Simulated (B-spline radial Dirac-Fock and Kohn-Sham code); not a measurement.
## Electron momentum distribution of Fm³⁰⁺: Compton profiles

System: Fm³⁰⁺, configuration [Xe] 4f14 5d2.

Level of theory: the impulse approximation on relativistic Hartree-Fock (Dirac-Fock) wave functions, averaged over the configuration; an atomic code on a B-spline grid. pz is in atomic units of momentum; subshell profiles are per electron, for a selection of subshells; open shells are spread over both j values by their weights.

```
  pz   J total  J 1s1/2   J 3p3/2   J 4f7/2   J 5d5/2
   0     3.632  0.00647    0.0341    0.0401     0.101
0.31     3.624  0.00647    0.0341    0.0401     0.101
0.45     3.616  0.00647    0.0341    0.0401     0.101
0.65     3.598  0.00647    0.0341    0.0401     0.101
0.95     3.558  0.00647    0.0341    0.0401     0.101
 1.4     3.468  0.00647    0.0341    0.0401     0.101
   2     3.292  0.00646    0.0340    0.0401    0.0989
 2.9     2.942  0.00646    0.0339    0.0401    0.0873
 4.2     2.440  0.00644    0.0335    0.0398    0.0526
 6.2     1.929  0.00641    0.0317    0.0379    0.0128
   9     1.356  0.00636    0.0264    0.0298   0.00757
  13    0.7727  0.00624    0.0161    0.0153   0.00298
  19    0.3894  0.00599   0.00501   0.00400  0.000620
  28    0.1695  0.00550   0.00154  0.000483  0.000462
  40   0.07113  0.00471   0.00135  3.68e-05  0.000125
  59   0.02507  0.00344  0.000513  1.27e-06  1.26e-05
  85  0.009294  0.00208  0.000102    < 1e-6    < 1e-6
 120  0.003584  0.00103  1.54e-05    < 1e-6    < 1e-6
```

J(0) = 3.632. The 5p3/2 subshell gives the largest part, 14 %.

Mean momentum ⟨p⟩ by subshell (a.u.): 1s1/2 132, 2s1/2 46.8, 2p1/2 60.3, 2p3/2 45.6, 3s1/2 22.8, 3p1/2 27.1, 3p3/2 22.7, 3d3/2 27.3, 3d5/2 26.1, 4s1/2 12.4, 4p1/2 13.9, 4p3/2 12.2, 4d3/2 13.8, 4d5/2 13.3, 4f5/2 14.8, 4f7/2 14.5, 5s1/2 7.00, 5p1/2 7.61, 5p3/2 6.92, 5d3/2 7.48, 5d5/2 7.30.

Values without a named source are computed, but for edge energies of neutral atoms, which are taken from tables.
